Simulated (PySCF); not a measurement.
Input of a run (PBE0-D3(BJ)/def2-SVP geometry optimisation, gas phase (PySCF 2.14.0)), started from GFN2-xTB:
```
{"job": {"xc": "PBE0", "basis": "def2-SVP", "d3": "d3bj", "grid": 1, "shake": 0.01, "kind": "geom"}, "charge": 0, "multiplicity": 1}
C      2.926480     0.757600     0.712540
C      1.822880     0.417190    -0.309850
C      0.490430     0.060080     0.362330
C     -0.602010    -0.198570    -0.609520
Si    -0.276710    -1.645610    -1.823020
C     -1.940090    -0.470530     0.157150
Si    -2.546270     0.958190     1.247750
H      3.857680     1.026690     0.202830
H      3.079860    -0.042590     1.407850
H      2.601100     1.644870     1.306720
H      1.658420     1.263560    -0.972820
H      2.177960    -0.421450    -0.902740
H      0.630690    -0.810550     0.988870
H      0.211090     0.890100     1.040020
H     -0.787830     0.701460    -1.195320
H     -1.525370    -2.007650    -2.465440
H      0.245770    -2.774180    -1.063230
H      0.679060    -1.235690    -2.836210
H     -2.726360    -0.721070    -0.557250
H     -1.832750    -1.363670     0.778070
H     -3.995330     0.757440     1.516800
H     -1.832800     1.004950     2.515260
H     -2.368220     2.232960     0.502030
```

Output (energies in Eh, forces in Eh/bohr):
```
step   0  E = -778.33068113  max force = 0.034477
step   1  E = -778.33862915  max force = 0.004610
step   2  E = -778.33890585  max force = 0.001372
step   3  E = -778.33893511  max force = 0.000343
step   4  E = -778.33894236  max force = 0.000511
step   5  E = -778.33894648  max force = 0.000650
step   6  E = -778.33894365  max force = 0.000407
step   7  E = -778.33894130  max force = 0.000181
step   8  E = -778.33893749  max force = 0.000204
step   9  E = -778.33893423  max force = 0.000159
step  10  E = -778.33893578  max force = 0.000140
optimisation converged
```

Problem. Summarise the run.

Solution. The energy falls by 5.2 kcal/mol over 11 energy and gradient evaluations, the largest force component goes from 0.0345 to 1.4e-04 Eh/bohr, and the atoms move by 0.071 Å rms after alignment. Among the bonds, C3–C4 and Si5–H16 change most and about equally (+0.046 to +0.047 Å). Bonds longer at the end by more than 0.005 Å: 15 of 22; shorter: 5. Among the angles that change most is H8–C1–H9, from 111.3° to 107.6°. The energy rose by more than 1e-6 Eh at steps 6, 7, 8 and 9. The first step brought 96 % of the lowering.

Problem. What are the final bond lengths?

Solution. C1–C2 1.520 Å, C2–C3 1.523 Å, C3–C4 1.532 Å, C4–Si5 1.902 Å, C4–C6 1.539 Å, C6–Si7 1.894 Å, C1–H8 1.100 Å, C1–H9 1.102 Å, C1–H10 1.102 Å, C2–H11 1.105 Å, C2–H12 1.104 Å, C3–H13 1.106 Å, C3–H14 1.107 Å, C4–H15 1.107 Å, Si5–H16 1.497 Å, Si5–H17 1.498 Å, Si5–H18 1.496 Å, C6–H19 1.104 Å, C6–H20 1.106 Å, Si7–H21 1.496 Å, Si7–H22 1.495 Å, Si7–H23 1.498 Å. Numbering counts from 1 in the input's order; the species is `CCC[C@@H]([SiH3])C[SiH3]`.

The run used 186 basis functions and 58 SCF cycles in all. Hardware: Intel Xeon at 2.50 GHz, one thread, shared host with 64 logical CPUs at a one-minute load of 59. Cost: 8.5 min of wall time, 0.87 GiB resident at most.

No frequency check. The numbers are those of one conformer.

The values belong to the conformer `[CH3:1][CH2:2][CH2:3][C@@H:4]([SiH3:5])[CH2:6][SiH3:7]`: C1–C2–C3–C4 176°, C2–C3–C4–Si5 58°, C3–C4–C6–Si7 59°.
